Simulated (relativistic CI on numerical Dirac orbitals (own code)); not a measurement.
## Level scheme of Ac L

Computed by Dirac-Coulomb-Breit CI, orbitals from a KLI potential per configuration, a model potential for QED, unscaled Slater integrals (own radial code, finite nucleus).

Configurations in the expansion (outside the closed core [Ar] 3d10): 4s2.4p6.4d4, 4s2.4p6.4d3.4f, 4s2.4p5.4d5, 4s2.4p5.4d4.4f, 4s.4p6.4d5, 4s.4p6.4d4.4f, 4s2.4p6.4d3.5s, 4s2.4p6.4d2.4f.5s, 4s2.4p6.4d3.5p, 4s2.4p6.4d3.5d, 4s2.4p5.4d4.5s, 4p6.4d5.4f, 4s2.4p6.4d3.5f, 4s.4p6.4d3.4f.5s, 4s2.4p6.4d2.5s.5p, 4s2.4p6.4d3.6s, 4s2.4p6.4d3.6p, 4p6.4d5.5p, 4p6.4d6, 4p5.4d7, 4p5.4d6.4f, 4s2.4p6.4d2.5s2, 4s2.4p6.4d.4f.5s2, 4s2.4p5.4d2.4f.5s2, 4s.4p6.4d2.4f.5s2. Double excitations out of closed p, d and f shells are left out; levels of such configurations are missing from the list, as are those of other unlisted configurations, and high levels can miss mixing partners. These lack a partner that the ground configuration has and come out too high: 4s2.4p5.4d4.5s.

The lowest level is 4s2.4p6.4d4 3P_0, with 60 % of that term; Hund's rules for 4s2.4p6.4d4 give 5D with J = 0, of which the calculation keeps J, while another term leads.

| No. | Configuration | Term | J | E (cm⁻¹) | % | Next component (%) | Landé g | jj configuration (%) |
| --- | --- | --- | --- | --- | --- | --- | --- | --- |
| 1 | 4s2.4p6.4d4 | 3P | 0 | 0 | 60 | 24 5D |  | 4d3/2^4 (98) |
| 2 | 4s2.4p6.4d4 | 5D | 1 | 350682 | 56 | 44 3P | 1.494 | 4d3/2^3 4d5/2 (99) |
| 3 | 4s2.4p6.4d4 | 3F | 4 | 404405 | 27 | 25 1G | 1.057 | 4d3/2^3 4d5/2 (99) |
| 4 | 4s2.4p6.4d4 | 5D | 2 | 418958 | 29 | 19 3D | 1.188 | 4d3/2^3 4d5/2 (96) |
| 5 | 4s2.4p6.4d4 | 3F | 3 | 431304 | 30 | 20 3G | 1.104 | 4d3/2^3 4d5/2 (97) |
| 6 | 4s2.4p6.4d4 | 5D | 2 | 741363 | 56 | 13 3P | 1.314 | 4d3/2^2 4d5/2^2 (97) |
| 7 | 4s2.4p6.4d4 | 5D | 0 | 741838 | 66 | 23 1S |  | 4d3/2^2 4d5/2^2 (98) |
| 8 | 4s2.4p6.4d4 | 3H | 4 | 754815 | 40 | 33 5D | 1.139 | 4d3/2^2 4d5/2^2 (98) |
| 9 | 4s2.4p6.4d4 | 5D | 3 | 761182 | 48 | 29 3G | 1.187 | 4d3/2^2 4d5/2^2 (96) |
| 10 | 4s2.4p6.4d4 | 3H | 5 | 778526 | 66 | 33 3G | 1.083 | 4d3/2^2 4d5/2^2 (99) |
| 11 | 4s2.4p6.4d4 | 1I | 6 | 792807 | 55 | 45 3H | 1.068 | 4d3/2^2 4d5/2^2 (99) |
| 12 | 4s2.4p6.4d4 | 3D | 1 | 802096 | 44 | 38 3P | 1.047 | 4d3/2^2 4d5/2^2 (97) |
| 13 | 4s2.4p6.4d4 | 3F | 3 | 813497 | 45 | 21 3D | 1.056 | 4d3/2^2 4d5/2^2 (98) |
| 14 | 4s2.4p6.4d4 | 3G | 4 | 818525 | 52 | 40 1G | 1.032 | 4d3/2^2 4d5/2^2 (98) |
| 15 | 4s2.4p6.4d4 | 3F | 2 | 826760 | 34 | 28 3P | 1.069 | 4d3/2^2 4d5/2^2 (98) |
| 16 | 4s2.4p6.4d4 | 3F | 2 | 885902 | 52 | 29 3P | 0.978 | 4d3/2^2 4d5/2^2 (98) |
| 17 | 4s2.4p6.4d4 | 3F | 4 | 902974 | 64 | 29 1G | 1.178 | 4d3/2^2 4d5/2^2 (98) |
| 18 | 4s2.4p6.4d4 | 1D | 2 | 961277 | 47 | 25 3P | 1.089 | 4d3/2^2 4d5/2^2 (96) |
| 19 | 4s2.4p6.4d4 | 1S | 0 | 1039064 | 50 | 49 3P |  | 4d3/2^2 4d5/2^2 (92) |
| 20 | 4s2.4p6.4d4 | 5D | 4 | 1147636 | 41 | 23 3H | 1.176 | 4d3/2 4d5/2^3 (97) |
| 21 | 4s2.4p6.4d4 | 3F | 3 | 1153318 | 40 | 34 5D | 1.220 | 4d3/2 4d5/2^3 (98) |
| 22 | 4s2.4p6.4d4 | 3D | 1 | 1177114 | 46 | 29 3P | 1.031 | 4d3/2 4d5/2^3 (98) |
| 23 | 4s2.4p6.4d4 | 3G | 5 | 1181155 | 66 | 34 3H | 1.137 | 4d3/2 4d5/2^3 (99) |
| 24 | 4s2.4p6.4d4 | 3H | 6 | 1184040 | 55 | 45 1I | 1.085 | 4d3/2 4d5/2^3 (99) |
| 25 | 4s2.4p6.4d4 | 3F | 2 | 1219426 | 45 | 36 3P | 1.057 | 4d3/2 4d5/2^3 (97) |
| 26 | 4s2.4p6.4d4 | 3D | 3 | 1226659 | 36 | 31 1F | 1.083 | 4d3/2 4d5/2^3 (98) |
| 27 | 4s2.4p6.4d4 | 1S | 0 | 1257174 | 69 | 25 3P |  | 4d3/2 4d5/2^3 (91) |
| 28 | 4s2.4p6.4d4 | 3P | 1 | 1292370 | 87 | 9 3D | 1.401 | 4d3/2 4d5/2^3 (98) |
| 29 | 4s2.4p6.4d4 | 3F | 3 | 1292440 | 64 | 32 1F | 1.058 | 4d3/2 4d5/2^3 (99) |
| 30 | 4s2.4p6.4d4 | 1G | 4 | 1297104 | 62 | 24 3F | 1.050 | 4d3/2 4d5/2^3 (98) |

Energies count from the lowest computed level. Filled j subshells are mostly left out of the jj labels.

The mean weight of the leading LS term, summed over parents, in these 30 levels is 51 %, and that of the leading jj configuration (from the same eigenvectors) 98 %, so jj coupling describes them better and the LS labels are nominal.

At this charge energies of transitions that change n are usually good to better than 1 %, and those within a shell (Δn = 0) to a few per cent.

LS names give the leading component of a level, which can be under half, so a name can repeat, a term be missing and a line seem to break the LS rules.

Run time: the run behind this took 12 s on one thread of Arm Neoverse V2. The host was shared with other jobs, which can slow a run.
